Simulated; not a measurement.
Reaction (formal exchange of groups at the Si–N bond): `N[Si](O)(Cl)Br` + `C=C(O)Br` → `O[Si](Cl)(Br)Br` + `C=C(N)O`

Isolated molecules relaxed with PBE0-D4/def2-TZVP; ΔE leaves out vibrations. CCSD(T)/CBS is the MP2 limit (def2-TZVPP, def2-QZVPP) plus CCSD(T) − MP2 in def2-TZVPP, frozen cores. Functionals use def2-TZVPP. B3LYP here is the variant with VWN-RPA as its local correlation; programs differ in this. HSE06 is defined as in plane-wave codes. For Br outer-core shells are correlated without core-valence functions, which leaves a few kJ/mol of doubt a bond. Scalar relativity is left out up to krypton. Each species was taken in one conformer, which may not be the lowest.

| level | ΔE (kJ/mol) | difference from CCSD(T)/CBS |
| --- | --- | --- |
| B97M-V | -50.5 | -4.3 |
| r2SCAN0-D4 | -55.9 | -9.7 |
| B3LYP | -48.1 | -1.9 |
| r2SCANh | -54.0 | -7.8 |
| HSE06 | -56.0 | -9.8 |
| HF/def2-SVP | -71.7 | -25.5 |
| CCSD(T)/def2-TZVPP | -40.9 | 5.3 |
| SCS-MP2/def2-QZVPP | -42.9 | 3.3 |
| HF/CBS(def2) | -55.7 | -9.5 |
| MP2/CBS(def2) | -48.4 | -2.2 |
| CCSD(T)/CBS | -46.2 | 0 |

Largest T1 diagnostic among the species: 0.012.

From PBE to PBE0 (25 % exact exchange), in def2-TZVPP and without D4, ΔE moves by −3.9 kJ/mol. At CCSD(T), def2-SVP lies −14.4 kJ/mol from the extrapolated value and def2-TZVPP +5.3 kJ/mol. Leaving LDA and LC-ωPBE aside and taking each functional with its dispersion term where it has one, the values, not all of them listed here, spread over 12.2 kJ/mol, from HSE06-D4 to BLYP-D4. LDA lies −4.3 kJ/mol from PBE without D4.

CCSD(T)/CBS has its own doubt, a few kJ/mol and more with outer-core shells, so smaller differences from it don't rank the levels.

Wall times of runs on species here (6 to 9 atoms): BLYP-D4/def2-TZVPP single point (4 runs), 1.3 to 3.3 s each on 2 to 4 threads; PBE0-D4/def2-TZVP vibrational analysis (4 runs), 64 s to 2.6 min each on 2 to 4 threads, plus one NVIDIA H100 GPU for one of the runs. They ran on various AMD EPYC and Arm Neoverse processors (where recorded). Some hosts and some GPUs were shared with other jobs. The program was a development build.
